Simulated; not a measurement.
Results of a calculation; reference values are marked as such.
Ac III, 87 electrons, occupied as [Hg] 6p5.5 7s1 6d0.5 (fractional occupations, a model configuration). Code: a radial shooting solver on a logarithmic mesh with Libxc functionals. Model: Dirac Kohn-Sham, PBE, spin-unpolarised, spherical densities, finite nucleus; open shells are shared between the two j in proportion to 2j + 1; Fermi nuclear charge, rms radius 5.6697 fm.

Unscreened Slater integrals over Kohn-Sham orbitals (hartree). Large and small components are both included.

| integral | value |
|---|---|
| F0(6d5/2,6d5/2) | 0.31127 |
| F2(6d5/2,6d5/2) | 0.16723 |
| F4(6d5/2,6d5/2) | 0.11226 |
| F0(6d5/2,7s1/2) | 0.26913 |
| G2(6d5/2,7s1/2) | 0.10244 |
| F0(6d5/2,6d3/2) | 0.31635 |
| F2(6d5/2,6d3/2) | 0.16973 |
| G2(6d5/2,6d3/2) | 0.16944 |
| G4(6d5/2,6d3/2) | 0.11376 |
| F0(6d5/2,6p3/2) | 0.35878 |
| F2(6d5/2,6p3/2) | 0.17285 |
| G1(6d5/2,6p3/2) | 0.18813 |
| G3(6d5/2,6p3/2) | 0.11864 |
| F0(7s1/2,7s1/2) | 0.24542 |
| F0(7s1/2,6d3/2) | 0.27186 |
| G2(7s1/2,6d3/2) | 0.096721 |
| F0(7s1/2,6p3/2) | 0.29346 |
| G1(7s1/2,6p3/2) | 0.037147 |
| F0(6d3/2,6d3/2) | 0.32175 |
| F2(6d3/2,6d3/2) | 0.17277 |
| F0(6d3/2,6p3/2) | 0.36757 |
| F2(6d3/2,6p3/2) | 0.18103 |
| G1(6d3/2,6p3/2) | 0.20457 |
| G3(6d3/2,6p3/2) | 0.12859 |
| F0(6p3/2,6p3/2) | 0.45121 |
| F2(6p3/2,6p3/2) | 0.24761 |

Run time: the calculation behind this took 0.26 s of wall time on one thread (processor not recorded).
